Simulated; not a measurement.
Species: No II. Configuration: [Hg] 5f14 6p5.5 7s1.5 (fractional occupations, a model configuration). Calculated with a radial shooting solver on a logarithmic mesh with Libxc functionals: scalar-relativistic Kohn-Sham, PBE, spin-unpolarised, spherical densities, point nucleus.

X-ray form factor f0, the Fourier transform of the density (f0(0) = 101):

| sin(theta)/lambda (1/angstrom) | f0 (electrons) |
|---|---|
| 0.05 | 99.790 |
| 0.1 | 96.617 |
| 0.15 | 92.346 |
| 0.2 | 87.610 |
| 0.25 | 82.746 |
| 0.3 | 77.968 |
| 0.4 | 69.209 |
| 0.5 | 61.860 |
| 0.6 | 55.830 |
| 0.8 | 46.659 |
| 1 | 40.018 |
| 1.25 | 33.778 |
| 1.5 | 28.770 |
| 2 | 20.998 |

Timing: the run behind this took 0.29 s of wall time on one thread (processor not recorded).
